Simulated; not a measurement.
Results of a calculation; reference values are marked as such.
All-electron atom: Ta62+ in [Ne] 3s1 (the NIST ground configuration). Code: a radial shooting solver on a logarithmic mesh with Libxc functionals. Model: non-relativistic Kohn-Sham, PBEsol, spin-polarised, spherical densities, point nucleus; open shells are filled with parallel spins first (spin-orbit coupling, left out, can overturn this in heavy ions); relativity is left out, which matters for an element this heavy.

Normalised radial functions P(r) = r R(r), r in bohr:

r	1s up	1s down	2p down
0.0006898	0.8124	0.8123	0.0039
0.0007715	0.9032	0.9032	0.0049
0.0008561	0.9961	0.9960	0.0060
0.0009576	1.1059	1.1059	0.0075
0.001063	1.2177	1.2177	0.0092
0.001188	1.3496	1.3496	0.0114
0.001319	1.4833	1.4833	0.0140
0.001475	1.6403	1.6403	0.0174
0.001637	1.7988	1.7987	0.0214
0.001831	1.9836	1.9836	0.0265
0.002048	2.1839	2.1838	0.0329
0.002272	2.3839	2.3838	0.0402
0.002541	2.6145	2.6144	0.0498
0.00282	2.8427	2.8426	0.0607
0.003154	3.1031	3.1029	0.0750
0.0035	3.3574	3.3573	0.0912
0.003914	3.6434	3.6433	0.1124
0.004343	3.9182	3.9181	0.1363
0.004858	4.2212	4.2210	0.1673
0.005434	4.5274	4.5273	0.2050
0.006029	4.8102	4.8101	0.2471
0.006744	5.1074	5.1072	0.3012
0.007483	5.3702	5.3700	0.3610
0.00837	5.6310	5.6309	0.4374
0.009287	5.8447	5.8445	0.5210
0.01039	6.0343	6.0342	0.6264
0.01153	6.1637	6.1635	0.7403
0.01289	6.2426	6.2425	0.8817
0.01442	6.2489	6.2489	1.0442
0.016	6.1822	6.1822	1.2148
0.0179	6.0262	6.0262	1.4202
0.01986	5.8003	5.8003	1.6302
0.02221	5.4708	5.4708	1.8755
0.02465	5.0897	5.0898	2.1176
0.02757	4.6088	4.6090	2.3887
0.03059	4.1111	4.1112	2.6429
0.03421	3.5397	3.5398	2.9097
0.03827	2.9556	2.9557	3.1567
0.04246	2.4246	2.4247	3.3553
0.0475	1.8883	1.8884	3.5211
0.0527	1.4415	1.4415	3.6167
0.05895	1.0299	1.0300	3.6432
0.06541	0.7193	0.7193	3.5877
0.07316	0.4619	0.4619	3.4364
0.08118	0.2889	0.2889	3.2128
0.0908	0.1626	0.1626	2.8922
0.1016	0.0844	0.0844	2.5071
0.1127	0.0424	0.0424	2.1145
0.126	0.0183	0.0183	1.6825
0.1399	0.0076	0.0076	1.2989
0.1564	0.0026	0.0026	0.9296
0.1736	0.0009	0.0009	0.6433
0.1942	0.0002	0.0002	0.4039
0.2154	0.0001	0.0001	0.2440
0.241	0.0000	0.0000	0.1301
0.2695	0.0000	0.0000	0.0628
0.2991	0.0000	0.0000	0.0289
0.3345	0.0000	0.0000	0.0111
0.3712	0.0000	0.0000	0.0041
0.4151	0.0000	0.0000	0.0012
0.4606	0.0000	0.0000	0.0003
0.5152	0.0000	0.0000	0.0001
0.5717	0.0000	0.0000	0.0000
0.6395	0.0000	0.0000	0.0000

1s up: eigenvalue -67138 eV, 0 radial nodes, <r> = 0.0207 bohr, 90 % of the charge inside 0.0369 bohr. 1s down: eigenvalue -67134 eV, 0 radial nodes, <r> = 0.0207 bohr, 90 % of the charge inside 0.0369 bohr. 2p down: eigenvalue -14677.4 eV, 0 radial nodes, <r> = 0.0729 bohr, 90 % of the charge inside 0.117 bohr.

Timing: the calculation behind this took 0.08 s on one thread (processor not recorded).
